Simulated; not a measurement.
Mulliken charges of CH$_{4}$FInOS, SMILES `C[O][In]([F])[SH]` from B3LYP/def2-TZVPP (PBE0-D4/def2-TZVP geometry).

```csv
atom,x (Å),y (Å),z (Å),charge (e)
C1,-0.879,0.062,1.487,-0.107
O2,-0.259,0.682,0.380,-0.497
In3,0.609,-0.361,-1.037,0.982
F4,0.428,-2.277,-0.737,-0.486
S5,1.741,0.449,-2.924,-0.306
H6,-0.954,-1.028,1.395,0.102
H7,-0.319,0.286,2.402,0.092
H8,-1.892,0.462,1.600,0.094
H9,1.526,1.727,-2.566,0.126
```

Task: By hand: the dipole of these point charges (1 e Å = 4.8032 D).

Result: Σ q r = (-0.032, 0.452, 0.077) e Å, of length 0.460 e Å = 2.21 D.

Task: How does the dipole of the full density compare? (Estimate.)

Result: The calculation gave: (0.016, 0.390, -0.008) e Å, 1.88 D; the point charges give 1.18 times that, at 13° from its direction.

Point charges leave out the atoms' own dipoles, such as those of lone pairs, and Mulliken's split depends on the basis, so the two needn't agree.

B3LYP here is the variant with VWN-RPA as its local correlation; programs differ in this.

Wall times of runs on this molecule (9 atoms): PBE0-D4/def2-TZVPP single point, 2.5 s; PBE0-D4/def2-TZVP relaxation, 1.8 min; PBE0-D4/def2-TZVP vibrational analysis, 2 min. They ran on 4 threads of Intel Xeon at 2.8 GHz. The hosts were shared with other jobs. The program was a development build.
